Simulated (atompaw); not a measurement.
## copper (Cu): PAW (atompaw) pseudisation with PBE, scalar-relativistic reference atom.

The input file (atompaw 4.2.0.5):

```
Cu 29
GGA-PBE scalarrelativistic loggrid 1500 logderivrange -3 5 201
4 4 3 0 0 0
4 0 0.75
4 1 0
0 0 0
c
c
c
v
c
c
v
v
2
3.00 2.90 2.90 2.10
y
1.5
n
y
0.15
n
y
0.2
n
bloechl gaussian
3 0 troulliermartins
PWSCFOUT
UPFDX 0.0125d0 UPFXMIN -7.d0 UPFZMESH 29.d0
END
```

Command:

```bash
atompaw < Cu.input > Cu.log
```

Resulting log (summary file):

```
[... start of the log left out ...]
   Valence                  :     -212.85699370683921

 PAW parameters:
       lmax =            2
         rc =    3.0172157082819684
        irc =         1108
   rc_shape =    2.9179645606742843
    rc_vloc =    2.9179645606742843
    rc_core =    2.1059368596544217
   Vloc: Norm-conserving Troullier-Martins with l= 3;e=   0.0000E+00
   Projector type: Bloechl + Gram-Schmidt ortho.
   Gaussian compensation charge shape with gausstol =   1.0000E-04

 Number of basis functions     6
 No.   n  nodes  l      Energy         Cp coeff         Occ
  1    4    3    0   -0.4638602E+00 -0.3168057E+01  0.7500000E+00
  2  999    4    0    0.1500000E+01 -0.4861855E+01  0.0000000E+00
  3    4    2    1   -0.1463587E+00 -0.2332182E+01  0.0000000E+00
  4  999    3    1    0.1500000E+00  0.8468817E+01  0.0000000E+00
  5    3    0    2   -0.5163581E+00  0.6627897E+01  0.1000000E+02
  6  999    1    2    0.2000000E+00  0.1133029E+02  0.0000000E+00

 Eigenvalues of overlap operator (in the basis of projectors):
    1       -6.91480663E-03
    2        1.47262373E-01
    3        1.18609461E+00
    4        3.00568851E+00
    5        3.32821799E+00
    6        3.95640907E+01

The overlap operator has at least one negative eigenvalue!
It might be not positive definite...
Program is stopping.
This probably means that your projectors are too similar
or that your PAW basis is incomplete.
Advice: try to change your input parameters (f.i. : reference energies).
```

The run stopped because the overlap operator built from these waves and projectors is not positive definite.

The run took about 5.6 s on one core of a shared server CPU.
